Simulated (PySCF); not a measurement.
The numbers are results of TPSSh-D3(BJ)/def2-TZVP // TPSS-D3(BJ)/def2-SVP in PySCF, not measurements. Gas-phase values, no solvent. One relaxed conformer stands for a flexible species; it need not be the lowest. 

Reference species: [Zn(Cl)2] (neutral, multiplicity 1).

HOMO–LUMO gap: 6.23 eV
mean distance from the central atom to its bonded neighbours: 2.104 Å

Changed species: [Zn(Cl)(N(CH3)2)] (1 of 2 Cl replaced by N(CH3)2; the reference has 0 of 2 Cl replaced by N(CH3)2).

**Question.** Predict the effect on the HOMO–LUMO gap and mean distance from the central atom to its bonded neighbours.

**Answer.** the HOMO–LUMO gap drops by 2.05 eV, to 4.18 eV; the mean distance from the central atom to its bonded neighbours decreases by 0.138 Å, to 1.966 Å.
